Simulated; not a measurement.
Ds28+, 82 electrons, occupied as [Xe] 4f14 5d10 5f(5/2: 3, 7/2: 0) 6s1 (not the ground configuration). Calculated with a radial shooting solver on a logarithmic mesh with Libxc functionals: Dirac Kohn-Sham, PBE, spin-unpolarised, spherical densities, finite nucleus; Fermi nuclear charge, rms radius 6.05 fm (estimated from 0.836 A^(1/3) + 0.57 fm).

Normalised radial functions P(r) = r R(r) (large component), r in bohr:

r           5p3/2    5d3/2    6s1/2
0.001362   0.0120   0.0005   0.2009
0.001787   0.0192   0.0009   0.2204
0.002346   0.0307   0.0016   0.2353
0.003079   0.0484   0.0028   0.2416
0.004042   0.0753   0.0051   0.2339
0.005305   0.1151   0.0093   0.2056
0.007019   0.1736   0.0173   0.1477
0.009213   0.2505   0.0317   0.0588
0.01209    0.3452   0.0574  -0.0602
0.01587    0.4463   0.1020  -0.1937
0.02083    0.5248   0.1754  -0.3058
0.02735    0.5300   0.2874  -0.3397
0.03618    0.3908   0.4431  -0.2310
0.0475     0.0743   0.6061   0.0278
0.06234   -0.3626   0.7042   0.3380
0.08183   -0.6988   0.6120   0.4733
0.1074    -0.6117   0.2211   0.2196
0.141      0.0322  -0.4075  -0.3309
0.1851     0.8245  -0.9161  -0.6442
0.2448     0.9280  -0.7844  -0.1857
0.3214    -0.0342   0.1197   0.6641
0.4218    -1.2734   1.1978   0.7941
0.5537    -1.6604   1.6035  -0.2170
0.7268    -1.0849   1.1574  -1.2752
0.954     -0.3831   0.4787  -1.2543
1.262     -0.0631   0.0991  -0.5407
1.657     -0.0045   0.0094  -0.1047
2.175     -0.0001   0.0003  -0.0076

5p3/2: eigenvalue -1107.2 eV, 3 radial nodes at r = 0.0499, 0.140, 0.319 bohr, <r> = 0.539 bohr, 90 % of the charge inside 0.757 bohr. 5d3/2: eigenvalue -952.64 eV, 2 radial nodes at r = 0.119, 0.312 bohr, <r> = 0.559 bohr, 90 % of the charge inside 0.796 bohr. 6s1/2: eigenvalue -731.07 eV, 5 radial nodes at r = 0.0106, 0.0464, 0.121, 0.260, 0.529 bohr, <r> = 0.819 bohr, 90 % of the charge inside 1.13 bohr.

The calculation behind this took 0.14 s (wall time) on one thread (processor not recorded).
